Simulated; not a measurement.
Reactions of ClFH$_{3}$NSi (`N[SiH](F)Cl`).

Program: an electronic-structure code. Geometries: PBE0-D4/def2-TZVP. ΔE: electronic, gas phase. CBS: MP2 limit from def2 TZ/QZ plus the TZ coupled-cluster correction, frozen cores. This one scheme is used for every species, atoms too. No spin–orbit coupling; open shells (•) take unrestricted orbitals. Spin–orbit coupling would lower the free atoms: a little for Cl. Elements past krypton have def2 core potentials. Bonds to I are less sure, by a few kJ/mol each and by 10 to 20 or more in all where they break to atoms, as the def2 sets lack core-valence functions. One conformer a species, not always the lowest.

| reaction | MP2/CBS(def2) (kJ/mol) | CCSD(T)/CBS(def2) (kJ/mol) |
| --- | --- | --- |
| `N[SiH](F)Cl` + `S[SiH2]Cl` → `F[SiH](Cl)S[SiH2]Cl` + NH₃ | 3 | 8 |
| `N[SiH](F)Cl` → H• + `[NH][SiH](F)Cl`• | 524 | 512 |
| `N[SiH](F)Cl` + `N[SiH3]` → `N[SiH](Cl)N[SiH3]` + H–F | 63 | 66 |
| `N[SiH](F)Cl` + H₂O → `N[SiH](O)Cl` + H–F | 38 | 40 |
| `N[SiH](F)Cl` + HI → `F[SiH](Cl)I` + NH₃ | -18 | -10 |
| `N[SiH](F)Cl` → H–F + `N[Si]Cl` | 287 | 274 |
| `N[SiH](F)Cl` + Cl• → `[NH][SiH](F)Cl`• + HCl | 71 | 62 |
| `N[SiH](F)Cl` + NH₃ → `N[SiH](N)F` + HCl | 37 | 34 |
| `N[SiH](F)Cl` + `F[C](F)F`• → `[NH][SiH](F)Cl`• + `FC(F)F` | 50 | 34 |

Largest T1 diagnostic: 0.014, for `F[C](F)F`•.

Wall times of runs on species here (2 to 12 atoms): PBE0-D4/def2-TZVP relaxation (17 runs), 0.65 to 90 s each on 2 to 4 threads, plus one NVIDIA H100 GPU for one of the runs; PBE0-D4/def2-TZVP vibrational analysis (15 runs), 0.8 s to 2.3 min each on 2 to 4 threads. They ran on various AMD EPYC and Arm Neoverse processors (where recorded). Some hosts and some GPUs were shared, and the program was a development build.
